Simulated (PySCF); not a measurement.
# Electron correlation in Rn (radon, neutral)

[Xe] 4f14 5d10 6s1 6p6 7p1, high-spin 3P determinant (an excited configuration). All numbers are calculated (PySCF 2.14, scalar relativity through the core potential, in aug-cc-pVQZ-PP with one added diffuse shell each of s, p, d, f, g type with ECP60MDF (8s8p6d4f3g, 117 functions)). Frozen: 5s2 5p6 5d10; 8 electrons correlated.

MP2 pair energies summed by pair of shells (mhartree):

```json
{"pair": "6p-6p", "energy": "-168.09", "share (%)": "87.2"}
{"pair": "6s-6p", "energy": "-20.08", "share (%)": "10.4"}
{"pair": "6p-7p", "energy": "-4.43", "share (%)": "2.3"}
{"pair": "6s-7p", "energy": "-0.06", "share (%)": "0.0"}
```

Total MP2 correlation energy: -192.66 mhartree.

Same-spin part -32.70 and opposite-spin part -159.96 mhartree; SCS-MP2 scales them by 1/3 and 6/5 to -202.85 mhartree.
